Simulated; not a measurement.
Reactions of F2H4Si2, SMILES `F[SiH2][SiH2]F`.

Isolated molecules relaxed with PBE0-D4/def2-TZVP; ΔE leaves out vibrations. CCSD(T)/CBS is the MP2 limit (def2-TZVPP, def2-QZVPP) plus CCSD(T) − MP2 in def2-TZVPP, frozen cores. This one scheme is used for every species, atoms too. DFT in def2-TZVPP. Open shells (•) are unrestricted, without spin–orbit coupling. Spin–orbit coupling would lower the free atoms: a little for Cl. Bonds to Ge are less sure, by a few kJ/mol each and by 10 to 20 or more in all where they break to atoms, as the def2 sets lack core-valence functions. Scalar relativity is left out up to krypton. Each species was taken in one conformer, which may not be the lowest.

| reaction | MP2/CBS(def2) (kJ/mol) | ωB97X-V (kJ/mol) | CCSD(T)/CBS(def2) (kJ/mol) |
| --- | --- | --- | --- |
| `F[SiH2][SiH2]F` + Cl• → `F[SiH][SiH2]F`• + HCl | -59 | -45 | -48 |
| `F[SiH2][SiH2]F` + `B[SiH2]N` → `B[SiH2]N[SiH2]F` + `F[SiH3]` | -107 | -94 | -98 |
| `F[SiH2][SiH2]F` + BH₃ → `B[SiH2]F` + `F[SiH3]` | 1 | 1 | 0 |
| `F[SiH2][SiH2]F` + `O[SiH](O)F` → `O[SiH](F)O[SiH2]F` + `F[SiH3]` | -157 | -143 | -149 |
| `F[SiH2][SiH2]F` + `C[SiH2][GeH3]` → `F[SiH2][SiH3]` + `C[SiH2][GeH2][F]` | 70 | 60 | 68 |
| `F[SiH2][SiH2]F` + `[SiH3]`• → `F[SiH][SiH2]F`• + SiH₄ | -3 | -7 | -5 |
| `F[SiH2][SiH2]F` + `[CH3]`• → `F[SiH][SiH2]F`• + CH₄ | -76 | -72 | -70 |
| `F[SiH2][SiH2]F` + `N=CF` → `F/C=N/[SiH2]F` + `F[SiH3]` | -98 | -84 | -86 |
| `F[SiH2][SiH2]F` + `OC(O)F` → `OC(F)O[SiH2]F` + `F[SiH3]` | -140 | -127 | -131 |
| `F[SiH2][SiH2]F` + `C[NH][Al]([Cl])[Cl]` → `F[SiH2][SiH2]Cl` + `C[NH][Al]([F])[Cl]` | 6 | 9 | 7 |

Largest T1 diagnostic: 0.015, for `[SiH3]`•.

Wall times of runs on species here (2 to 12 atoms): PBE0-D4/def2-TZVPP single point (24 runs), 0.2 to 3.5 s each; PBE0-D4/def2-TZVP vibrational analysis (21 runs), 1.5 s to 2.9 min each. They ran on 2 to 4 threads of various AMD EPYC, Arm Neoverse and Intel Xeon processors (where recorded). Some hosts were shared with other jobs. The program was a development build.
